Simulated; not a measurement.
Calculated with a radial shooting solver on a logarithmic mesh with Libxc functionals: scalar-relativistic Kohn-Sham, LDA (Slater exchange, Perdew-Wang correlation), spin-polarised, spherical densities, finite nucleus; open shells are filled with parallel spins first (spin-orbit coupling, left out, can overturn this in heavy ions); Fermi nuclear charge, rms radius of each element as measured or else 0.836 A^(1/3) + 0.57 fm. Response by self-consistent Sternheimer equations with the Hartree and adiabatic LDA kernel, the relativistic mass of each level held fixed and spin-orbit coupling left out. For heavy and open-shell atoms this level of theory can miss by tens of per cent. Estimate the static dipole polarisabilities of Ag2+ ([Kr] 4d9) and B ([He] 2s2 2p1) and the C6 coefficients of the three pairs.

Answer. alpha = 6.280 and 23.96 bohr^3; C6 = 32.72 (Ag2+-Ag2+), 50.28 (Ag2+-B), 117.7 (B-B) hartree bohr^6.

Time and hardware: of two timed runs behind this, the shorter needed 0.17 s of wall time and the longer 0.8 s, on one thread (processor not recorded).
